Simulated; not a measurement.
Reaction (substitution at a C–B bond): `COB(C)Br` + `[OH][GeH2][SH]` → `C[O][GeH2][SH]` + `COBBr`

Program: an electronic-structure code. Geometries: PBE0-D4/def2-TZVP. ΔE: electronic, gas phase. CCSD(T)/CBS is the MP2 limit (def2-TZVPP, def2-QZVPP) plus CCSD(T) − MP2 in def2-TZVPP, frozen cores. For Br, Ge outer-core shells are correlated without core-valence functions, which leaves a few kJ/mol of doubt a bond. Scalar relativity is left out up to krypton. One conformer a species, not always the lowest.

`COB(C)Br`:

Z-matrix (Å, degrees):
```
C
O 1 1.413
H 1 1.091 2 108.5
H 1 1.091 2 108.2 3 118.1
H 1 1.091 2 111.7 3 -121.0
B 2 1.336 1 127.9 3 115.8
Br 6 1.959 2 120.7 1 0.2
C 6 1.558 2 121.0 1 -179.7
H 8 1.094 6 110.6 2 -123.1
H 8 1.091 6 111.8 2 -1.4
H 8 1.094 6 110.4 2 119.8
```

`[OH][GeH2][SH]`:

```xyz
7

O     0.911    0.215   -1.288
Ge   -0.527    0.052   -0.257
S     0.044   -0.031    1.886
H     1.486    0.927   -0.999
H    -1.440    1.283   -0.370
H    -1.173   -1.250   -0.736
H     0.700   -1.197    1.763
```

`C[O][GeH2][SH]`:

Cartesian coordinates in Å:
```
C 1.539 0.202 0.352
O 0.291 0.108 0.999
Ge -1.075 -0.605 0.122
S -1.514 0.536 -1.731
H 1.938 -0.786 0.084
H 2.240 0.677 1.042
H 1.483 0.810 -0.559
H -0.713 -2.020 -0.360
H -2.231 -0.539 1.122
H -1.958 1.618 -1.071
```

`COBBr`:

Z-matrix (Å, degrees):
```
C
O 1 1.418
H 1 1.091 2 108.6
H 1 1.093 2 111.4 3 120.8
H 1 1.091 2 108.5 3 -118.4
B 2 1.331 1 121.9 3 -120.3
Br 6 1.919 2 118.2 1 180.0
H 6 1.195 2 123.2 1 -0.0
```

```tsv
level	ΔE (kJ/mol)
MP2/def2-QZVPP	115.1
MP2/CBS(def2)	117.0
```

Question: What does CCSD(T)/CBS give? (Best estimate.)

Answer: Computed: +110.3 kJ/mol. The listed levels differ from it by 4.8, 6.7 kJ/mol.

Largest T1 diagnostic among the species: 0.012.

In def2-TZVPP, CCSD(T) changes the Hartree–Fock value by +10.9 kJ/mol (the triples alone add +0.7 kJ/mol) and MP2 changes it by +17.6 kJ/mol.

CCSD(T)/CBS has its own doubt, a few kJ/mol and more with outer-core shells, so smaller differences from it don't rank the levels.

Wall times of runs on species here (7 to 11 atoms): PBE0-D4/def2-TZVPP single point (4 runs), 1.4 to 5.5 s each on 2 to 4 threads; MP2/def2-QZVPP single point (4 runs), 3.1 to 47 s each on 2 to 4 threads, plus one NVIDIA H100 GPU for one of the runs; CCSD(T)/def2-TZVPP single point (4 runs), 3.4 s to 7.8 min each on 2 to 4 threads, plus one NVIDIA H100 GPU for one of the runs; PBE0-D4/def2-TZVP vibrational analysis (3 runs), 51 s to 5.1 min each on 2 to 4 threads. They ran on AMD EPYC 7R13 or Arm Neoverse V1 (where recorded). Some hosts and some GPUs were shared, and the program was a development build.
